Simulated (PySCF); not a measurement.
## How methods differ on the ionisation energy of Po⁷⁹⁺

Po⁷⁹⁺ [He] 2s2 2p1 [2p1/2^1, M_J = 1/2] → Po⁸⁰⁺ [He] 2s2, as a difference of total energies. All numbers are calculated (PySCF 2.14, the two-component X2C-1e Hamiltonian, in an even-tempered Gaussian basis (16 s from 73 bohr⁻², ratio 2.4; 13 p from 94 bohr⁻², ratio 2.4; 5 d from 300 bohr⁻², ratio 2.6; 4 f from 450 bohr⁻², ratio 2.6)). Correlated levels: nothing frozen; the 22 highest virtual spinors dropped. "Screened" scales the spin-orbit matrix elements by Boettger's factors to mimic the two-electron term; Breit and QED terms are absent.

| method | ionisation energy (eV) |
| --- | --- |
| GHF (spin-free) | 23451.8 |
| GMP2 (spin-free) | 23451.9 |
| GHF (screened spin-orbit) | 25387.5 |
| GMP2 (screened spin-orbit) | 25384.7 |

How much does correlation contribute at GMP2 (screened spin-orbit)?

25384.7 − (25387.5) = -2.8 eV, measured against GHF (screened spin-orbit).

For this ion Breit and QED terms and the two-electron picture change, all absent here, outweigh the correlation shift from GHF to GMP2.

The spin-free rows lack the spin-orbit shift.

For comparison: 25360 ± 140 eV (theoretical estimate listed by NIST; NIST Atomic Spectra Database, ionization energies).
